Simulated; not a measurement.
`[NH2][SnH]([OH])[CH]=O` + `CCO` → `CCOC=O` + `[NH2][SnH2][OH]`  (substitution at a C–Sn bond)

Isolated molecules relaxed with PBE0-D4/def2-TZVP; ΔE leaves out vibrations. CBS: MP2 limit from def2 TZ/QZ plus the TZ coupled-cluster correction, frozen cores. Functionals use def2-TZVPP. Elements past krypton have def2 core potentials. For Sn outer-core shells are correlated without core-valence functions, which leaves a few kJ/mol of doubt a bond. One conformer a species, not always the lowest.

| level | ΔE (kcal/mol) |
| --- | --- |
| PBE-D4 | -16.6 |
| HF/def2-TZVPP | -20.2 |

Question: What does CCSD(T)/CBS give? (An estimate is asked.)

Answer: Computed: -15.5 kcal/mol. The listed levels differ from it by -1.1, -4.7 kcal/mol.

Largest T1 diagnostic among the species: 0.015.

In def2-TZVPP, CCSD(T) changes the Hartree–Fock value by +3.6 kcal/mol (the triples alone add +0.1 kcal/mol) and MP2 changes it by +3.1 kcal/mol. From PBE to PBE0 (25 % exact exchange), in def2-TZVPP and without D4, ΔE moves by −1.2 kcal/mol.

CCSD(T)/CBS has its own doubt, a few kJ/mol and more with outer-core shells, so smaller differences from it don't rank the levels.

Wall-clock times of runs on species here (8 to 11 atoms): PBE-D4/def2-TZVPP single point (4 runs), 1.6 to 2.4 s each; PBE0-D4/def2-TZVP vibrational analysis (3 runs), 63 s to 2.1 min each. They ran on 2 to 4 threads of Arm Neoverse V1 or Arm Neoverse V2 (where recorded). Some hosts were shared, so the times are rough. The program was a development build.
